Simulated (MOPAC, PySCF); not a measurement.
C3H9IO3Sn, SMILES `C[O][Sn]([I])([O]C)[O]C`, neutral singlet in the gas phase. 

Cartesian coordinates (Å):
SMILES: C[O][Sn]([I])([O]C)[O]C
```xyz
17

C     -0.0449     2.7272    -0.5466
O      0.2356     1.6466    -1.4299
Sn    -0.0600    -0.2078    -0.7332
I      0.5448    -1.9702    -2.6960
O     -1.9557    -0.2765    -0.0959
C     -2.4544    -1.4764     0.4760
O      1.0424    -0.5670     0.9116
C      2.4282    -0.8399     0.7940
H     -1.1173     2.7760    -0.2491
H      0.2008     3.6652    -1.0893
H      0.5708     2.7029     0.3826
H     -1.9001    -1.7842     1.3923
H     -3.5118    -1.2906     0.7630
H     -2.4482    -2.3331    -0.2383
H      2.6552    -1.6670     0.0804
H      3.0214     0.0517     0.4834
H      2.7931    -1.1568     1.7951
```
Charge 0, multiplicity 1.

All levels are single points at this geometry (PBE-D3(BJ)/def2-SVP); Pople sets use spherical d functions. Orbital energies aren't observables, and empty levels follow the basis.

| level | HOMO (eV) | LUMO (eV) | gap (eV) | dipole (D) | vertical IE, Delta-SCF (eV) |
|---|---|---|---|---|---|
| PBE-D3(BJ)/def2-TZVP in PySCF | -6.45 | -3.49 | 2.97 | 1.11 | – |
| B3LYP/6-311+G** (LANL2DZ on I, Sn) in PySCF | -7.88 | -3.01 | 4.87 | 1.43 | – |
| B3LYP/6-31G* (LANL2DZ on I, Sn) in PySCF | -7.58 | -2.76 | 4.82 | 1.60 | 9.41 |
| B3LYP/LANL2DZ in PySCF | -7.64 | -2.96 | 4.67 | 1.88 | – |
| BP86/6-31G* (LANL2DZ on I, Sn) in PySCF | -6.35 | -3.44 | 2.92 | 1.74 | – |
| M06-2X/6-31G* (LANL2DZ on I, Sn) in PySCF | -9.15 | -1.86 | 7.29 | 1.61 | – |
| PBE/6-31G* (LANL2DZ on I, Sn) in PySCF | -6.23 | -3.34 | 2.89 | 1.72 | – |
| SVWN5/6-31G* (LANL2DZ on I, Sn) in PySCF | -6.31 | -3.45 | 2.86 | 1.74 | – |
| HF/6-31G* (LANL2DZ on I, Sn) in PySCF | -10.87 | 0.63 | 11.50 | 1.62 | 9.74 |
| AM1 in MOPAC | -10.13 | -2.19 | 7.95 | 1.42 | – |
| PM3 in MOPAC | -9.99 | -3.36 | 6.63 | 3.45 | – |
| PM6 in MOPAC | -10.16 | -2.09 | 8.07 | 1.99 | – |
| PM7 in MOPAC | -9.43 | -0.20 | 9.22 | 2.10 | – |
